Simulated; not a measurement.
Values are calculated unless marked as measured or tabulated.
Task: Fm V, configuration [Rn] 5f10. Level of theory: Dirac Kohn-Sham, BLYP, spin-unpolarised, spherical densities, point nucleus; open shells fill j = l - 1/2 first (a radial shooting solver on a logarithmic mesh with Libxc functionals).

Spin-orbit splittings of the eigenvalues, e(l+1/2) - e(l-1/2), with zeta = 2 splitting/(2l+1) and mean radii in bohr:

| shell | occ. | splitting (eV) | zeta (eV) | <r> j=l-1/2 | <r> j=l+1/2 |
|---|---|---|---|---|---|
| 2p | 6 | 5858 | 3905 | 0.03948 | 0.05089 |
| 3p | 6 | 1379 | 919.5 | 0.1208 | 0.1412 |
| 3d | 10 | 264.4 | 105.8 | 0.1211 | 0.1270 |
| 4p | 6 | 374.5 | 249.7 | 0.2759 | 0.3148 |
| 4d | 10 | 66.32 | 26.53 | 0.3084 | 0.3195 |
| 4f | 14 | 18.42 | 5.264 | 0.3022 | 0.3075 |
| 5p | 6 | 97.30 | 64.86 | 0.5836 | 0.6647 |
| 5d | 10 | ? | ? | 0.7253 | 0.7526 |
| 5f | 10 | 2.195 | 0.6271 | 1.016 | 1.042 |
| 6p | 6 | 16.74 | 11.16 | 1.346 | 1.574 |

Estimate the 5d splitting.

Result: 14.43 eV (zeta = 5.774 eV).

Time and hardware: the calculation behind this took 0.2 s on one thread (processor not recorded).
